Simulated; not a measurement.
Ligand exchange through a proton shuttle

Start structure (SnNH9O, singlet), relaxed at PBE0-D4/def2-TZVP:

Sn1  (-1.093, -0.171, -1.499)
H2  (-0.934, -1.267, -0.192)
H3  (0.415, 0.278, -2.144)
H4  (-2.113, 1.135, -1.125)
H5  (-1.892, -1.091, -2.722)
H6  (0.945, 0.711, 1.152)
N7  (0.346, 1.372, 0.664)
H8  (0.515, -1.525, 1.054)
O9  (1.228, -1.342, 1.677)
H10  (0.935, 2.098, 0.275)
H11  (-0.250, 1.809, 1.357)
H12  (1.899, -2.005, 1.503)
(Å)

The step: SnH₄ + H₂O + NH₃ → SnNH₅ ([NH2][SnH3]) + H₂O + H₂; bonds formed: Sn1–N7, H2–H8, H6–O9; bonds broken: Sn1–H2, H6–N7, H8–O9. Computed with an electronic-structure code (basis: def2-TZVPP and def2-QZVPP); correlated methods freeze the cores. Filled d shells of the heavier atoms are correlated. Core potentials replace the inner electrons of the atoms past krypton. The def2 sets are not built for correlating such inner shells, so the correlated values are less sure here. Extrapolation: Hartree–Fock as exp(−7.88 √X), correlation as X^−2.97. Energies below are by CCSD(T) at an estimated basis limit (MP2 extrapolated from triple and quadruple zeta, plus CCSD(T) − MP2 in triple zeta).

(1) What are the electronic barrier and the energy of the step, from the start structure to the end structure? (Judge from chemistry; the value comes from the calculation.)

The T1 diagnostic stays at or below 0.014.

## Answers

(1) By the calculation: Barrier 42.33 kcal/mol; step energy 6.20 kcal/mol (uphill); reverse barrier, their difference, 36.13 kcal/mol. Barrier and step energy count from the start structure, the reverse barrier from the end structure.

The saddle point: One imaginary mode of 1246i cm⁻¹.
| pair | start (Å) | saddle (Å) | end (Å) |
| --- | --- | --- | --- |
| Sn1–N7 | 3.02 | 2.17 | 2.06 |
| H2–H8 | 1.93 | 0.97 | 0.75 |
| H6–O9 | 2.14 | 1.28 | 0.98 |
| Sn1–H2 | 1.71 | 2.18 | 4.08 |
| H6–N7 | 1.02 | 1.21 | 1.89 |
| H8–O9 | 0.96 | 1.28 | 2.48 |

Zero-point energy (harmonic, PBE0-D4): ZPE is 54.79 kcal/mol at the start and 52.43 kcal/mol at the saddle, so the barrier goes from 42.33 to 39.97 kcal/mol.

Labels in which every atom is bracketed show which atoms are joined, not bond orders.

For scale, one of the runs: CCSD(T)/def2-TZVPP, 238 basis functions, launched by `dft run in.yaml --threads 4 --pin off --events-out ev --progress --plain --max-ram 9574MiB`. Time: 2.2 min of wall clock on 4 CPU threads of an Arm Neoverse V2; the host was shared. Peak host memory: 5 GiB.
